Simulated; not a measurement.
Polarisability of the actinium ion Ac2+, [Rn] 7s1, at imaginary frequency. Calculated with a radial shooting solver on a logarithmic mesh with Libxc functionals: scalar-relativistic Kohn-Sham, LDA (Slater exchange, Perdew-Wang correlation), spin-polarised, spherical densities, finite nucleus; open shells are filled with parallel spins first (spin-orbit coupling, left out, can overturn this in heavy ions); Fermi nuclear charge, rms radius 5.6697 fm. Response by self-consistent Sternheimer equations with the Hartree and adiabatic LDA kernel, the relativistic mass of each level held fixed and spin-orbit coupling left out.

w (hartree)  alpha1(iw) (bohr^3)  alpha2(iw) (bohr^5)
0.00266                    49.93                 4469
0.0143                     49.67                 2386
0.0360                     48.24                826.8
0.0697                     44.23                423.5
0.118                      36.94                301.8
0.186                      28.03                239.6
0.280                      20.14                186.9
0.413                      14.35                136.3
0.605                      10.20                92.21
0.892                      6.965                57.87
1.35                       4.384                33.21
2.12                       2.480                16.79
3.59                       1.218                7.045
6.94                      0.4593                2.208
17.5                      0.1063               0.3926

Static values: alpha1 = 49.94 bohr^3 (7.401 angstrom^3; uncoupled 70.93), alpha2 = 4624 bohr^5, alpha3 = 9816 bohr^7. C6 = 459.9, C8 = 36960, triple-dipole C9 = 15160 atomic units. One-pole (London) frequency 4 C6 / (3 alpha1^2) = 0.246 hartree, against 0.560 for minus the highest occupied eigenvalue.

Cost: the calculation behind this took 2.3 s of wall time on one thread (processor not recorded).
